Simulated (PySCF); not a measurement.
**Trend along the sixth-period p block: MBr molecules**

HF with double-zeta basis sets in PySCF, for the lowest determinant that a PBE0 search found; no spin–orbit coupling. De refers to high-spin ground-configuration atoms. A positive dipole means M(−)Br(+).

```tsv
M	basis	reference	state (unpaired electrons)	Re (Å)	ωe (cm⁻¹)	De (eV)	μ (D)
Tl	def2-SVP	RHF	singlet (closed shell)	2.706	186	2.88	-5.21
Pb	def2-SVP	UHF	doublet (π ↑)	2.667	207	2.09	-4.53
Bi	def2-SVP	UHF	triplet (π ↑↑)	2.642	220	1.21	-3.89
At	def2-SVP	RHF	singlet (closed shell)	2.597	250	0.52	-1.91
```

The shortest bond is that of AtBr (2.597 Å), the longest that of TlBr (2.706 Å). TlBr is bound most strongly (2.88 eV) and AtBr least (0.52 eV).

The state changes along the series, so neighbouring rows are not always alike in their bonding.

Spin–orbit coupling is left out, which matters for elements this heavy, above all for dissociation energies. Where the molecule has an RHF reference, its open-shell atoms are computed with UHF. Hartree–Fock leaves out correlation, which carries a large part of most bond energies and some tenths to 1 eV of ionisation energies. States were picked by a PBE0 search and need not be the measured ground states.
